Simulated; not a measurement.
Al(PMe3)H3 (C3H12AlP), 17 atoms. Hardware: 4 threads of Intel Xeon 6975P-C on a shared host.

Correlated methods freeze 13 core orbitals.

Task: How many basis functions does each of these runs have, and roughly what does it cost? PBE0-D4/def2-TZVP, charge 0 singlet, energy, from earlier orbitals; PBE0-D4/def2-SVP, charge 0 singlet, energy, from earlier orbitals; BHLYP-D4/def2-TZVP, charge 0 singlet, energy, from earlier orbitals; r2SCAN-D4/def2-SVP, charge 0 singlet, relaxation, 10 steps; CAM-B3LYP-D4/def2-TZVP, charge 0 singlet, energy, from earlier orbitals; B97M-V/def2-TZVP, charge 0 singlet, energy, from earlier orbitals; MP2/def2-TZVP, charge 0 singlet, energy, from earlier orbitals; PBE-D4/def2-TZVP, charge 0 singlet, energy and forces, from earlier orbitals; CCSD(T)/def2-SVP, charge 0 singlet, energy, from earlier orbitals; r2SCAN-D4/def2-TZVP, charge 0 singlet, energy, from earlier orbitals; PBE-D4/def2-SVP, charge 0 singlet, energy, from earlier orbitals; HF/STO-3G, charge 0 singlet, energy.

Result: Other jobs shared the machine, so times can vary by a factor of up to 3. A dash marks memory too small to be measured apart from the calling script's.

```tsv
run	functions	fitting or Cholesky vectors	wall time	peak host memory (GiB)
HF/STO-3G, charge 0 singlet, energy	45	573	0.15 s	–
PBE-D4/def2-SVP, charge 0 singlet, energy, from earlier orbitals	138	1570	0.95 s	–
PBE0-D4/def2-SVP, charge 0 singlet, energy, from earlier orbitals	138	1608	1.1 s	–
PBE-D4/def2-TZVP, charge 0 singlet, energy and forces, from earlier orbitals	239	1597	1.8 s	–
BHLYP-D4/def2-TZVP, charge 0 singlet, energy, from earlier orbitals	239	1800	2.1 s	0.74
PBE0-D4/def2-TZVP, charge 0 singlet, energy, from earlier orbitals	239	1629	2.2 s	0.7
MP2/def2-TZVP, charge 0 singlet, energy, from earlier orbitals	239	1631	2.3 s	0.63
r2SCAN-D4/def2-TZVP, charge 0 singlet, energy, from earlier orbitals	239	1597	2.5 s	–
CAM-B3LYP-D4/def2-TZVP, charge 0 singlet, energy, from earlier orbitals	239	1609	2.5 s	0.81
B97M-V/def2-TZVP, charge 0 singlet, energy, from earlier orbitals	239	1597	5.5 s	–
CCSD(T)/def2-SVP, charge 0 singlet, energy, from earlier orbitals	138	1384	5.5 s	1
r2SCAN-D4/def2-SVP, charge 0 singlet, relaxation, 10 steps	138	1570	12 s	–
```
